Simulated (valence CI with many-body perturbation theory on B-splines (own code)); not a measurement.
**Bh101+ in brief**

Level of theory: configuration interaction combined with many-body perturbation theory (CI+MBPT): four valence electrons over a frozen Dirac-Fock core [He], a basis of 9 s, 9 p, 8 d, 6 f, 3 g, 1 h functions for each j, with the one-electron correlation potential Σ1 (screened to all orders), the two-electron term Σ2, the three-electron term Σ3, Breit, model QED; selected single and double excitations, second order for the rest, scaled by the run's own slope (own B-spline code, finite nucleus).

The last digits are not significant, and no measured levels were compared; by estimate large intervals hold to a few tenths of a per cent, small ones and those within an open d or f shell to about a per cent.

Levels are named by their leading jj configuration (3d3/2^4 stands for four electrons in 3d with j = 3/2), which in mixed levels can hold well under half, so a name can repeat and another be missing.

Rates and lifetimes use the calculated energies. Strong lines usually hold to 10 to 20 %, long lifetimes can be off by a factor of two.

Q: What is the ground level?

A: (2s^2 2p1/2^2) J=0, composition 67 % 2s²2p² ³P + 33 % 2s²2p² ¹S.

Q: What are the static dipole polarisabilities of the lowest levels?

A: (2s^2 2p1/2^2) J=0 6.35e-06 bohr³, of which the core gives 3.01e-08.

Q: How well does LS coupling describe the low levels?

A: Among the lowest 20 levels the leading LS term, summed over configurations, holds 69 % on average. For single configurations the figures are 69 % in LS and 100 % in jj coupling. Terms mix most in the J = 1 level at 9406 eV, where the leading one holds 33 %.

Q: Where does the other parity begin?

A: At (2s 2p1/2^2 2p3/2) J=2, 9252 eV.

Q: What is the ionisation energy?

A: 46103 eV; NIST lists 46100 ± 500 eV (theoretical).

Q: Among levels below 30726 eV, which E1 lines absorb most strongly from the ground level?

A: to (2s^2 2p1/2 3d3/2) J=1 at 0.04197 nm, f = 0.816; to (2s 2p1/2^2 2p3/2) J=1 at 0.1318 nm, f = 0.552; to (2s 2p1/2^2 3p1/2) J=1 at 0.04535 nm, f = 0.279.

Cost: the run behind this needed 15 s (wall time) on one thread of Arm Neoverse V2. The host was shared with other jobs, which can slow a run.
